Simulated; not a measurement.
Reaction (substitution at a C–Si bond): `F[SiH2][CH2][SnH2][F]` + HCl → `[F][SnH2][CH2]Cl` + `F[SiH3]`

Gas-phase electronic energies from the program, PBE0-D4/def2-TZVP geometries. CBS: MP2 limit from def2 TZ/QZ plus the TZ coupled-cluster correction, frozen cores. This one scheme is used for every species. DFT in def2-TZVPP. B3LYP here is the variant with VWN-RPA as its local correlation; programs differ in this. def2 core potentials past Kr. For Sn outer-core shells are correlated without core-valence functions, which leaves a few kJ/mol of doubt a bond. Each species was taken in one conformer, which may not be the lowest.

`F[SiH2][CH2][SnH2][F]`:

```xyz
11

F     1.505   -0.844    2.440
Si    0.315   -0.227    1.556
C     0.788   -0.368   -0.236
Sn   -0.713    0.417   -1.528
F    -2.056    1.007   -0.265
H     0.162    1.189    1.958
H    -0.902   -1.017    1.850
H     0.950   -1.417   -0.498
H     1.718    0.176   -0.421
H    -1.505   -0.744   -2.489
H    -0.262    1.828   -2.367
```

HCl:

```xyz
2

Cl   -0.191    0.570    0.217
H     0.191   -0.570   -0.217
```

`[F][SnH2][CH2]Cl`:

Z-matrix (Å, degrees):
```
Sn
C 1 2.145
F 1 1.931 2 104.2
H 1 1.700 2 112.5 3 113.7
H 1 1.700 2 112.5 3 -113.7
Cl 2 1.783 1 107.9 3 180.0
H 2 1.088 1 111.5 3 61.3
H 2 1.088 1 111.5 3 -61.4
```

`F[SiH3]`:

Cartesian coordinates in Å:
```
F -0.956 0.897 -0.845
Si 0.025 -0.023 0.022
H -0.775 -1.112 0.630
H 0.644 0.818 1.073
H 1.061 -0.579 -0.879
```

```
   level  ΔE (kcal/mol)
 PBE0-D4           22.9
B3LYP-D4           21.6
 ωB97X-V           22.1
 ωB97M-V           23.1
```

Problem. What does CCSD(T)/CBS give? (Best estimate.)

Solution. Computed: +23.4 kcal/mol. The listed levels differ from it by -0.5, -1.8, -1.3, -0.3 kcal/mol.

Largest T1 diagnostic among the species: 0.013.

The D4 term adds +1.4 kcal/mol with B3LYP and +0.8 kcal/mol with PBE0; it sums over pairs of atoms, weighted by their polarisabilities, and B3LYP, whose exchange is more repulsive, gets the larger term. From PBE to PBE0 (25 % exact exchange), in def2-TZVPP and without D4, ΔE moves by +1.1 kcal/mol. In def2-TZVPP, CCSD(T) changes the Hartree–Fock value by +3.4 kcal/mol (the triples alone add +0.1 kcal/mol) and MP2 changes it by +4.0 kcal/mol.

CCSD(T)/CBS has its own doubt, a few kJ/mol and more with outer-core shells, so smaller differences from it don't rank the levels.

Wall times of runs on species here (2 to 11 atoms): PBE0-D4/def2-TZVPP single point (4 runs), 0.2 to 6 s each on 2 to 4 threads; B3LYP-D4/def2-TZVPP single point (4 runs), 0.25 to 9.5 s each on 2 to 4 threads; B97M-V/def2-TZVPP single point (3 runs), 0.7 to 3 s each on 2 to 4 threads; CCSD(T)/def2-TZVPP single point (4 runs), 0.25 to 25 s each on 2 to 4 threads, plus one NVIDIA H100 GPU for one of the runs; PBE0-D4/def2-TZVP vibrational analysis (3 runs), 1.5 to 51 s each on 2 to 4 threads; PBE0-D4/def2-TZVP relaxation (4 runs), 0.65 to 38 s each on 2 to 4 threads, plus one NVIDIA H100 GPU for one of the runs. They ran on AMD EPYC 7R13 or Intel Xeon 6975P-C (where recorded). Some hosts and some GPUs were shared, and the program was a development build.
